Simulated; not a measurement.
Reactions of CH7AlO2Si, SMILES `[CH3][Al]([OH])[O][SiH3]`.

Gas-phase electronic energies from the program, PBE0-D4/def2-TZVP geometries. CCSD(T)/CBS adds triple-zeta CCSD(T) − MP2 to the extrapolated MP2 energy (def2 sets, frozen cores). This one scheme is used for every species. DFT in def2-TZVPP. Elements past krypton have def2 core potentials. For As, Br, Mg, Nb, Sc outer-core shells are correlated without core-valence functions, which leaves a few kJ/mol of doubt a bond. Scalar relativity is left out up to krypton. Each species was taken in one conformer, which may not be the lowest.

```
                                                                                                           reaction  MP2/CBS(def2) (kJ/mol)  PBE0-D4 (kJ/mol)  B2PLYP (kJ/mol)
              `[CH3][Al]([OH])[O][SiH3]` + `[NH2][Mg][O][SiH3]` → `[CH3][Al]([NH2])[OH]` + `[SiH3][O][Mg][O][SiH3]`                     -28               -20              -20
                    `[CH3][Al]([OH])[O][SiH3]` + `C[SiH2][SiH2]O` → `[CH3][Al]([CH3])[OH]` + `O[SiH2][SiH2]O[SiH3]`                      67                67               69
                           `[CH3][Al]([OH])[O][SiH3]` + `O[AsH][SiH3]` → `[OH][Al]([OH])[O][SiH3]` + `C[AsH][SiH3]`                    -146              -130             -134
            `[CH3][Al]([OH])[O][SiH3]` + `[CH3][Sc]([Cl])[Cl]` → `[OH][Al]([Cl])[O][SiH3]` + `[CH3][Sc]([CH3])[Cl]`                      84                90               92
                                               `[CH3][Al]([OH])[O][SiH3]` + H–F → `F[SiH3]` + `[CH3][Al]([OH])[OH]`                     -14               -14              -20
                                    `[CH3][Al]([OH])[O][SiH3]` + `CC(Cl)Br` → `[OH][Al]([Br])[O][SiH3]` + `CC(C)Cl`                    -183              -178             -178
`[CH3][Al]([OH])[O][SiH3]` + `[NH]=[Nb]([NH2])([F])[Cl]` → `[CH3][Al]([Cl])[O][SiH3]` + `[NH]=[Nb]([NH2])([OH])[F]`                      17                 5               11
```

Problem. Give the CCSD(T)/CBS values in the same order. (Best estimate.)

Solution. Computed: -27, 66, -139, 84, -15, -182, 9 kJ/mol.

Largest T1 diagnostic: 0.020, for `[NH]=[Nb]([NH2])([OH])[F]`.

Wall times of runs on species here (2 to 13 atoms): PBE0-D4/def2-TZVPP single point (22 runs), 0.15 to 6.5 s each on 2 to 4 threads; PBE0-D4/def2-TZVP relaxation (22 runs), 0.76 s to 3.7 min each on 2 to 4 threads, plus one NVIDIA H100 GPU for one of the runs; CCSD(T)/def2-TZVPP single point (22 runs), 0.25 s to 6.8 min each on 2 to 4 threads, plus one NVIDIA H100 GPU for one of the runs; PBE0-D4/def2-TZVP vibrational analysis (21 runs), 1.2 s to 4.7 min each on 2 to 4 threads. They ran on various AMD EPYC, Arm Neoverse and Intel Xeon processors (where recorded). Some hosts and some GPUs were shared with other jobs. The program was a development build.
